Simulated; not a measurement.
Calculated with an electronic-structure code (gas phase, PBE0-D4/def2-TZVP geometries, no zero-point term in ΔE). CCSD(T)/CBS is the MP2 limit (def2-TZVPP, def2-QZVPP) plus CCSD(T) − MP2 in def2-TZVPP, frozen cores. Functionals use def2-TZVPP. B3LYP here is the variant with VWN-RPA as its local correlation; programs differ in this. Each species was taken in one conformer, which may not be the lowest.

Consider the redistribution: `[OH][AlH][SiH2]O` + `C[SiH](C)OP` → `[CH3][Al]([OH])[SiH2]O` + `C[SiH2]OP`.

Is it downhill or uphill in electronic energy at CCSD(T)/CBS, and by how much? (Estimate.)

Computed: Uphill: ΔE = +3.2 kJ/mol.

What do these levels give: PBE-D4, PBE0-D4, ωB97X-V, B2PLYP, r2SCAN, PBE0, B3LYP, HF/def2-TZVPP, SCS-MP2/def2-TZVPP, CCSD/def2-TZVPP, SCS-MP2/def2-QZVPP, MP2/CBS(def2)? (An estimate is asked.)

The calculation gave: PBE-D4 2.2, PBE0-D4 3.7, ωB97X-V 4.8, B2PLYP 1.0, r2SCAN 2.0, PBE0 1.8, B3LYP -0.4, HF/def2-TZVPP 4.5, SCS-MP2/def2-TZVPP 2.9, CCSD/def2-TZVPP 3.3, SCS-MP2/def2-QZVPP 2.9, MP2/CBS(def2) 3.0 kJ/mol.

Largest T1 diagnostic among the species: 0.013.

The D4 term adds +3.3 kJ/mol with B3LYP and +1.8 kJ/mol with PBE0; it sums over pairs of atoms, weighted by their polarisabilities, and B3LYP, whose exchange is more repulsive, gets the larger term.

Wall times of runs on species here (9 to 14 atoms): PBE-D4/def2-TZVPP single point (4 runs), 2.3 to 8.5 s each on 2 to 4 threads; PBE0-D4/def2-TZVP vibrational analysis, 2 min on 2 threads. They ran on various AMD EPYC, Arm Neoverse and Intel Xeon processors. The hosts were shared, so the times are rough. The program was a development build.
